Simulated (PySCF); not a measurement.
Two species compared at the same levels of theory.

First species: trans-Ti(NHMe2)2F4, C4H14F4N2Ti (singlet state).
SMILES: `C[NH](C)->[Ti]([F])([F])([F])([F])<-[NH](C)C`

Second species: C₃H₅Cl₃O₂Si.
SMILES: `C(CC(Cl)(Cl)Cl)(=O)O[SiH3]`

Levels: CAM-B3LYP/def2-SVPD for dipole moment, HOMO energy, LUMO energy, HOMO–LUMO gap, static isotropic polarisability and electronic spatial extent ⟨r²⟩ about the centre of nuclear charge; TDDFT CAM-B3LYP/def2-SVPD for lowest singlet excitation; TDA CAM-B3LYP/def2-SVPD for lowest triplet excitation (Tamm–Dancoff); PBE0-D3(BJ)/def2-SVP for rotational constant A and rotational constant C. Geometries: PBE0-D3(BJ)/def2-SVP. Each structure is a single optimised conformer of the isolated species, non-relativistic unless stated; the electronic structure was computed with PySCF and density fitting.

Dipoles, sizes and rotational constants follow the conformer. The torsions of the flexible species, by atom-mapped SMILES:
- `[O:1]=[C:2]([CH2:3][C:4]([Cl:5])([Cl:6])[Cl:7])[O:8][SiH3:9]`: O1–C2–C3–C4 149°, C2–C3–C4–Cl5 -52°, O1–C2–O8–Si9 -3°

**Question.** Which of the two has the higher S1 energy, and by how much?

**Answer.** The second: 5.82 eV against 5.11 eV, a difference of 0.71 eV.

**Question.** Which has the higher LUMO energy?

**Answer.** The second: 0.06 eV against -0.66 eV, a difference of 0.72 eV.

**Question.** Which of the two has the higher T1 energy, and by how much?

**Answer.** The second: 5.33 eV against 4.99 eV, a difference of 0.34 eV.

**Question.** Which has the higher HOMO energy?

**Answer.** The first: -9.57 eV against -10.15 eV, a difference of 0.58 eV.

**Question.** Which of the two has the higher rotational constant C, and by how much?

**Answer.** The first: 0.623 GHz against 0.483 GHz, a difference of 0.140 GHz.

**Question.** Which of the two has the higher ⟨r²⟩, and by how much?

**Answer.** The second: 2380 bohr² against 2181 bohr², a difference of 199 bohr².

**Question.** Which of the two has the higher dipole moment, and by how much?

**Answer.** The second: 1.16 D against 0.35 D, a difference of 0.81 D.

**Question.** Which has the higher HOMO–LUMO gap?

**Answer.** The second: 10.21 eV against 8.91 eV, a difference of 1.30 eV.

On the first: The dipole matches unit charges of opposite sign 0.07 Å apart (1 e·Å = 4.8032 D). In wavenumbers S1 is 41200 cm⁻¹ (1 eV = 8065.54 cm⁻¹).

On the second: The principal polarisabilities are 96.8, 104.1 and 123.5 au; their mean is the isotropic value. The polarisability is 16.02 Å³ as a volume (1 au = 0.148185 Å³), or 1.04 au for each of the 104 electrons.

Wall times with 14 to 25 atoms in the input: TDDFT CAM-B3LYP/def2-SVPD (2 runs), 1.7 to 6.8 min each; PBE0-D3(BJ)/def2-SVP geometry optimisation (2 runs), 1.8 to 8.9 min each. They ran on 1 to 2 threads of AMD EPYC 9R45 or Arm Neoverse V2. This isn't a like-for-like benchmark. The hosts were shared with other jobs.
